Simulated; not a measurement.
Gas-phase electronic energies from the program, PBE0-D4/def2-TZVP geometries. CCSD(T)/CBS adds triple-zeta CCSD(T) − MP2 to the extrapolated MP2 energy (def2 sets, frozen cores). For Ge, Se outer-core shells are correlated without core-valence functions, which leaves a few kJ/mol of doubt a bond. Scalar relativity is left out up to krypton. One conformer a species, not always the lowest.

Reaction (cleavage of the Si–Si bond): `O=C[SiH](F)[SiH3]` + `[GeH3][SeH]` → `[SiH3][Se][GeH3]` + `O=C[SiH2]F`

| species | CCSD(T)/CBS(def2) energy (Eh) |
| --- | --- |
| `O=C[SiH](F)[SiH3]` | -794.20623 |
| `[GeH3][SeH]` | -4479.23116 |
| `[SiH3][Se][GeH3]` | -4769.53721 |
| `O=C[SiH2]F` | -503.92730 |

Q: Work out ΔE.

A: ΔE = (-4769.53721) + (-503.92730) − (-794.20623) − (-4479.23116) = -0.02712 Eh = -71.2 kJ/mol.

Largest T1 diagnostic among the species: 0.015.

From PBE to PBE0 (25 % exact exchange), in def2-TZVPP and without D4, ΔE moves by −6.6 kJ/mol.

Wall times of runs on species here: PBE0-D4/def2-TZVP vibrational analysis (3 runs), 59 to 96 s each. They ran on 2 to 4 threads of various AMD EPYC, Arm Neoverse and Intel Xeon processors. Shared hosts; development build.
